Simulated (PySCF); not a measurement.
C₄H₁₂Al₂Br₂, neutral, multiplicity 1.

```xyz
20

Al     0.0000     1.7267    -0.0070
Al     0.0000    -1.7267    -0.0070
Br    -1.8169     0.0000     0.0113
C      0.0000     2.5994     1.7456
H      0.8948     3.2464     1.8668
H      0.0000     1.8645     2.5760
H     -0.8948     3.2464     1.8668
C      0.0000     2.5617    -1.7779
H      0.8948     3.2059    -1.9132
H     -0.8948     3.2059    -1.9132
H      0.0000     1.8092    -2.5924
Br     1.8169     0.0000     0.0113
C      0.0000    -2.5994     1.7456
H      0.8948    -3.2464     1.8668
H     -0.8948    -3.2464     1.8668
H      0.0000    -1.8645     2.5760
C      0.0000    -2.5617    -1.7779
H      0.8948    -3.2059    -1.9132
H      0.0000    -1.8092    -2.5924
H     -0.8948    -3.2059    -1.9132
```

Coordinates come from a PBE-D3(BJ)/def2-SVP optimisation. The isomer is the one that the SMILES or the coordinates give; other isomers of the formula were not compared.

These are PBE0/pcSseg-1 (PySCF) values and carry that method's errors. Non-relativistic, no solvent.

Computed absolute GIAO shielding of each atom: isotropic value and principal components (ppm):
```csv
atom,σ(iso),σ11,σ22,σ33,span
Al1,377.0,293.1,305.0,533.0,240.0
Al2,377.0,293.1,305.0,533.0,240.0
Br3,2588.7,2443.9,2652.7,2669.5,225.7
C4,186.6,182.7,184.6,192.5,9.7
H5,31.2,26.6,28.2,38.8,12.2
H6,31.1,26.2,30.7,36.3,10.1
H7,31.2,26.6,28.2,38.8,12.2
C8,186.5,182.7,184.5,192.4,9.7
H9,31.2,26.6,28.2,38.8,12.2
H10,31.2,26.6,28.2,38.8,12.2
H11,31.1,26.2,30.7,36.3,10.1
Br12,2588.7,2443.9,2652.7,2669.5,225.7
C13,186.6,182.7,184.6,192.5,9.7
H14,31.2,26.6,28.2,38.8,12.2
H15,31.2,26.6,28.2,38.8,12.2
H16,31.1,26.2,30.7,36.3,10.1
C17,186.5,182.7,184.5,192.4,9.7
H18,31.2,26.6,28.2,38.8,12.2
H19,31.1,26.2,30.7,36.3,10.1
H20,31.2,26.6,28.2,38.8,12.2
```
